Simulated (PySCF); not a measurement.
Md⁸⁸⁺: ionisation energy

Md⁸⁸⁺ [Ne] 3s2 3p1 (2P) → Md⁸⁹⁺ [Ne] 3s2 (1S), as a difference of total energies. Computed with PySCF 2.14 in an even-tempered Gaussian basis (16 s from 34 bohr⁻², ratio 2.5; 13 p from 44 bohr⁻², ratio 2.5; 4 d from 160 bohr⁻², ratio 2.7; 4 f from 250 bohr⁻², ratio 2.7), with the spin-free X2C one-electron Hamiltonian (Gaussian nucleus). Correlated levels: outer shells: 1s2 frozen; virtual orbitals above 40 to 60 times the deepest correlated orbital energy dropped. The calculations carry no spin-orbit coupling.

```csv
method,ionisation energy (eV)
UHF,13558.7
MP2 (outer shells),13559.7
SCS-MP2 (outer shells),13559.6
CCSD (outer shells),13559.7
CCSD(T) (outer shells),13559.7
```

A first-order spin-orbit estimate (lowest level to lowest level, LS coupling) adds 975.5 eV.

Breit and QED terms and the two-electron picture change are absent.

First order in ζ underestimates the shift of j = l − 1/2 levels at high Z.

For comparison: 14800 ± 300 eV (theoretical estimate listed by NIST; NIST Atomic Spectra Database, ionization energies).
